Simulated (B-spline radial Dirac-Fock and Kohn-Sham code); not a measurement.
**Binding energies of Pu⁸⁺**

System: plutonium as Pu⁸⁺ in the configuration [Xe] 4f14 5d10 5f3 6s2 6p3; nuclear rms radius 5.8948 fm (A = 244).

The computed values come from a B-spline atomic structure program: ΔSCF Dirac-Fock with Breit, self-energy and vacuum polarisation, finite nucleus, configuration average. Correlation and solid-state effects are left out. Energies are counted from the vacuum level. Not every subshell is listed.

All terms are in eV, carry their sign (relaxation lowers the binding energy) and add up to the binding energy; ⟨r⟩ is the mean radius of the orbital in the initial state.

```csv
subshell,−ε (Koopmans),relaxation,Gaunt,retardation,self-energy,vacuum polarisation,binding energy,⟨r⟩ (bohr)
K,122800.5,-103.15,-572.90,55.53,-372.64,95.97,121903.3,0.013
L1,23407.2,-60.42,-70.39,5.51,-61.79,15.39,23235.5,0.055
L2,22566.5,-66.49,-118.58,11.15,-6.04,1.95,22388.5,0.044
L3,18300.7,-59.90,-74.31,17.91,-5.69,-0.46,18178.3,0.055
M1,6120.0,-32.89,-14.03,1.10,-14.51,3.61,6063.3,0.142
M2,5737.7,-34.63,-23.62,1.80,-1.79,0.50,5680.0,0.134
M3,4739.4,-30.98,-14.30,3.64,-1.51,-0.14,4696.1,0.152
M4,4139.9,-34.77,-10.52,1.04,0.92,-0.16,4096.4,0.131
M5,3941.2,-33.60,-7.39,1.13,0.42,-0.15,3901.7,0.137
N1,1708.0,-13.85,-3.24,0.26,-3.88,0.97,1688.2,0.309
N2,1533.2,-14.16,-5.57,0.40,-0.39,0.13,1513.6,0.307
N3,1266.7,-12.21,-3.02,0.88,-0.33,-0.05,1252.0,0.343
N4,988.4,-12.52,-1.74,0.14,0.29,-0.05,974.5,0.339
N5,939.4,-11.99,-0.98,0.17,0.16,-0.05,926.7,0.349
N6,572.3,-12.89,0.07,-0.10,0.26,-0.04,559.6,0.337
N7,559.5,-12.61,0.41,-0.09,0.21,-0.04,547.4,0.342
O1,482.1,-4.30,-0.72,0.05,-0.96,0.24,476.5,0.642
O3,345.5,-3.35,-0.59,0.20,-0.05,-0.02,341.7,0.740
O4,236.4,-2.82,-0.21,0.01,0.09,-0.02,233.5,0.816
O5,226.4,-2.61,-0.07,0.02,0.06,-0.02,223.8,0.841
"O6,7",112.7,-1.34,0.13,-0.02,0.05,-0.01,111.5,1.110
P1,156.4,-0.64,-0.17,0.01,-0.24,0.06,?,1.331
"P2,3",123.7,-0.43,-0.18,0.04,-0.01,0.00,123.1,1.576
```

Task: Which binding energy belongs in the row of P1?

Result: 155.4 eV, the sum of the terms in that row (to rounding).

For the deepest level, K (1s), the Breit terms make up -0.424 % of the binding energy, QED -0.227 % and orbital relaxation -0.085 %.

Spin-orbit splittings: 2p 4210.2 eV, 3p 983.9 eV, 3d 194.7 eV, 4p 261.6 eV, 4d 47.81 eV, 4f 12.25 eV, 5d 9.66 eV.

Going to the tabulated ground configuration of the next ion removes an electron from P2,3 (6p), computed at 123.1 eV. NIST lists 124 ± 6 eV as the ionisation energy of this species (theoretical), +0.89 eV from the computed value, within the stated uncertainty.
